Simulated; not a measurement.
Values are calculated unless marked as measured or tabulated.
Q: Valence configurations of Am II (all share [Rn]). Code: a radial shooting solver on a logarithmic mesh with Libxc functionals. Model: scalar-relativistic Kohn-Sham, LDA (Slater exchange, Perdew-Wang correlation), spin-polarised, spherical densities, finite nucleus; open shells are filled with parallel spins first (spin-orbit coupling, left out, can overturn this in heavy ions); Fermi nuclear charge, rms radius 5.9048 fm. Order these by energy: 5f8; 5f5 7s2 7p1; 5f7 7s1; 5f5 7s0.5 7p2.5; 5f6 7s2; 5f7 7s0.5 7p0.5; 5f7.5 7s0.5; 5f5 7s1 7p2; 5f7 6d1; 5f6.5 7s1 7p0.5.

A: From the lowest, in eV above it: 5f7 7s1 0.000; 5f7.5 7s0.5 1.777; 5f7 7s0.5 7p0.5 2.120; 5f7 6d1 2.280; 5f6.5 7s1 7p0.5 2.913; 5f6 7s2 3.166; 5f8 4.001; 5f5 7s2 7p1 14.875; 5f5 7s1 7p2 19.150; 5f5 7s0.5 7p2.5 22.007. NIST lists [Rn] 5f7 7s1 as the ground configuration; this level of theory agrees among the configurations tried. The energies are those of spherical high-spin densities, not of single terms.

Cost: 10 timed runs behind this needed 0.35 to 0.39 s of wall time each (median 0.36 s), on one thread (processor not recorded).
